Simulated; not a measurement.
Species: P+. Configuration: [Ne] 3s2 3p2 (the NIST ground configuration).

Method: Dirac Kohn-Sham, SOGGA, spin-unpolarised, spherical densities, finite nucleus; open shells are shared between the two j in proportion to 2j + 1; Fermi nuclear charge, rms radius 3.1889 fm; computed with a radial shooting solver on a logarithmic mesh with Libxc functionals.

Energy parts (hartree):
part                      energy
total                 -340.85756
kinetic                342.12093
electron-nucleus      -808.91328
Hartree                147.94731
exchange-correlation   -22.01252

Orbitals (lengths in bohr, moments of r in powers of bohr; r(90%) holds 90 % of the orbital's charge):
orbital,occ.,eigenvalue (hartree),r(90%)
1s1/2,2,-76.83086,0.185
2s1/2,2,-6.76402,0.817
2p1/2,2,-4.97659,0.809
2p3/2,4,-4.94293,0.813
3s1/2,2,-0.85034,2.74
3p1/2,0.666667,-0.51974,3.29
3p3/2,1.33333,-0.51733,3.30

The highest occupied level is 3p3/2 at -14.077 eV. The electron density at the nucleus is 2381 e/bohr^3. For comparison, the ionisation energy in NIST's Atomic Spectra Database is 19.769 eV (semi-empirical). In exact Kohn-Sham theory the highest level is minus the ionisation energy, but local and semilocal functionals leave it too shallow, through self-interaction and a potential that decays too fast; potentials with the right tail come closer.

Beside tabulated values, note that spin-unpolarised runs miss the spin-polarisation part of the exchange energy of open shells.

The run behind this took 0.07 s of wall time on one thread (processor not recorded).
